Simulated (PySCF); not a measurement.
Al2(mu-NH2)2(H)4 (Al₂H₈N₂), SMILES [AlH2][NH2].[NH2][AlH2] (of the two monomers; the molecule is their bridged dimer), neutral, multiplicity 1.

Coordinates come from a PBE0-D3(BJ)/def2-SVP optimisation. The isomer is the one that the SMILES or the coordinates give; other isomers of the formula were not compared.

Computed with PBE/def2-TZVP (PySCF).

The molecule is in vacuum.

Computed frontier levels, gap, dipole moment and polarisability:
The highest occupied level is -6.69 eV, the lowest empty level is -1.01 eV and the orbital gap comes out as 5.67 eV. The dipole moment comes out as 0.000 e·Å. The quadrupole, principal values (traceless, Buckingham form, about the centre of nuclear charge) comes out as -15.23, -4.33, 19.56 D·Å and the mean static polarisability comes out as 71.7 bohr³ (10.63 Å³). The polarisability, principal values is 66.2, 68.3, 80.7 bohr³.
